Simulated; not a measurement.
Breaking the As1–H2 bond in AsH3 (SMILES [AsH3]) (multiplicity 1 held, fragments rigid). Energies count from the point at 1.525 Å.
Geometry at that point (charge 0, multiplicity 1):
```
atom    x (Å)    y (Å)    z (Å)
----  -------  -------  -------
As     0.0004   0.0004   0.0708
H     -0.2814   1.2323  -0.7831
H     -0.9371  -0.8619  -0.7681
H      1.2044  -0.3827  -0.7836
```

| level | energy at R = 4.881 Å (kJ/mol) | minus FCI/6-31G | cost |
|---|---|---|---|
| U-HF/6-31G | 211.7 | -54.9 | - |
| R-MP2/6-31G | 355.3 | 88.6 | - |
| U-MP2/6-31G | 253.3 | -13.4 | - |
| R-SCS-MP2/6-31G | 297.8 | 31.2 | - |
| U-SCS-MP2/6-31G | 259.0 | -7.6 | - |
| U-CCSD/6-31G | 265.9 | -0.7 | - |
| R-CCSD(T)/6-31G | 252.8 | -13.9 | - |
| U-CCSD(T)/6-31G | 266.6 | -0.1 | - |
| R-CCSDT/6-31G | 266.3 | -0.3 | - |
| CASSCF(2,2)/6-31G | 262.1 | -4.6 | - |
| SC-NEVPT2 on CASSCF(2,2)/6-31G | 264.4 | -2.3 | ×1 |
| FIC-MRCISD on CASSCF(2,2)/6-31G | 266.4 | -0.3 | - |
| FIC-MRCISD+Q on CASSCF(2,2)/6-31G | 266.3 | -0.4 | ×2 |
| FCI/6-31G | 266.7 | 0.0 | - |

 Full CI is exact for the correlated electrons in its own basis alone.

The rows run from 211.7 (U-HF/6-31G) to 355.3 kJ/mol (R-MP2/6-31G). R-CCSD(T)/6-31G ends at 252.8 kJ/mol, 13.9 below full CI: this is a failure of the method, whose perturbative triples overshoot on a closed-shell reference at a long bond, and not the bond's true energy.

Restricted levels (R-, RO-) in cc, def2 and unpolarised 6-31G sets keep to the state of the molecule at rest. U- levels take the lowest unrestricted solution at each point, which mixes spins at long bonds. Active spaces are followed from a long bond inwards. Full CI gives the lowest state of the spin. Curves can end on different states.

Correlated levels freeze the cores. Filled d and f shells under p-block atoms count as core.

Doubts at one or more of the structures used: a spin-contaminated determinant (U-HF/6-31G, U-MP2/6-31G, U-SCS-MP2/6-31G, U-CCSD/6-31G, U-CCSD(T)/6-31G); a restricted determinant that unrestricted orbitals would lower (R-MP2/6-31G, R-SCS-MP2/6-31G, R-CCSD(T)/6-31G, R-CCSDT/6-31G); other coupled-cluster roots lie near (R-CCSD(T)/6-31G, R-CCSDT/6-31G); T1 above 0.05 (R-CCSD(T)/6-31G, R-CCSDT/6-31G).

Programs: an electronic-structure code with Gaussian orbitals. Each number belongs to the level named beside it.

Costs are rough ratios of core time to SC-NEVPT2 on CASSCF(2,2)/6-31G (about 1.6 s over the structures, on one shared machine); a dash marks a level with no comparable run of its own.
